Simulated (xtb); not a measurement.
xtb input:

```bash
xtb mol.xyz --gfn 2 --ohess tight --chrg 0 --uhf 0
```
mol.xyz:
```
8

F      0.91202175     1.87005477     0.26561748
C      0.35646506     0.60342688     0.05846918
C      0.91489358    -0.57010483    -0.04359755
F      2.17910434    -1.02667889    -0.14566090
O     -0.24421102    -1.17977394    -0.17549109
C     -0.93045296     0.02537345    -0.04606531
H     -1.59839295     0.05232464     0.87448292
H     -1.60033013     0.25108905    -0.93346525
```

**Question.** Which total energy does the run end on?

**Answer.** -20.90018 Eh (GFN2-xTB).
